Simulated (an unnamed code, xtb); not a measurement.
PBE-D3(BJ) against CCSD(T) for BeH2, multiplicity 1. Each level is taken at its own relaxed geometries (xtb for GFN-FF, GFN1-xTB; the unnamed code for the rest; where no basis is named, def2-TZVP; no orbitals frozen; DFT functionals carry a dispersion term only where D3 is named; B3LYP without a tag has the VWN-RPA local term).

The structure compared is the lowest at CCSD(T) among those that both levels reach and that pass the checks made (modes over 15 cm⁻¹, clear bonding, no singlet with degenerate open orbitals and, where defined, T1 under 0.022 for singlets or 0.03 for open shells and <S²> within 0.1 of the pure value). Its geometry at CCSD(T):

```xyz
3

Be     0.0000     0.0000    -0.0001
H      1.3333     0.0000     0.0000
H     -1.3333     0.0000     0.0000
```
Charge 0, spin multiplicity 1.

| quantity | GFN-FF | GFN1-xTB | B3LYP/6-31G* | HF/STO-3G | HF | PBE-D3(BJ) | B3LYP (VWN5)-D3(BJ) | CCSD(T) |
|---|---|---|---|---|---|---|---|---|
| mean Be–H bond (Å) | 1.332 | 1.278 | 1.330 | 1.291 | 1.335 | [?] | 1.331 | 1.333 |
| highest mode (cm⁻¹) | - | 2251 | 2283 | 2776 | 2279 | [?] | 2238 | 2241 |
| harmonic zero-point energy (kcal/mol) | - | 7.57 | 8.32 | 9.89 | 8.34 | [?] | 8.16 | 7.99 |

Question: Estimate the withheld PBE-D3(BJ) values from the levels shown.

Answer: 
- mean Be–H bond (Å), PBE-D3(BJ): 1.344
- highest mode (cm⁻¹), PBE-D3(BJ): 2183
- harmonic zero-point energy (kcal/mol), PBE-D3(BJ): 7.94

PBE-D3(BJ) − CCSD(T): mean Be–H bond (Å) +0.010; highest mode (cm⁻¹) -58; harmonic zero-point energy (kcal/mol) -0.05.

A dash: that level gave no like point that passes the checks, or, for GFN-FF, its modes and saddle points are not compared.

The ab initio and DFT runs are restricted. Only some starts were tried; other isomers or loose complexes may lie lower. Modes are matched by rank, not by symmetry. 

CCSD(T) is a level with limits of its own, so these are differences from it and not errors. Differences are taken before rounding.
GFN-FF builds its bonding topology from the geometry at which each relaxation starts.
Bonds are judged by distance (1.2 times the sum of covalent radii, 1.32 for bridging hydrogen, 1.5 where pieces are held stiffly; atoms across a flat four-ring of two O, N, S or halogen bridges, and doubly bridged s-block atoms, are not joined).
